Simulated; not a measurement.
The input (input.yaml):

```yaml
crystal:
  periodic: [false, false, false]
  atoms:
    - { symbol: Ge, position_ang: [0.093258, 0.0, 0.192123] }
    - { symbol: H, position_ang: [0.473529, 0.0, 1.671808] }
    - { symbol: F, position_ang: [1.784714, 0.0, -0.06258] }
    - { symbol: Cl, position_ang: [-0.833351, 1.763213, -0.658226] }
    - { symbol: Cl, position_ang: [-0.833351, -1.763213, -0.658226] }
basis:
  gaussian: { orbitals: def2-mTZVP }
hamiltonian:
  xc: blyp
  dispersion: d4
relax:
  f_tol: 0.03
  max_steps: 50
output:
  orbitals: {}
```

Command:

```bash
$ dft run input.yaml --threads 4 --pin off --max-ram 5120MiB --backend cpu --events-out ev --progress --plain --runs-dir out
```

Hardware: 4 threads of Arm Neoverse V2, on a shared host.

Question: Roughly how long does this run take, and how much memory?

Answer: 5.4 s, with a peak of 0.15 GiB, for 6 ionic steps.
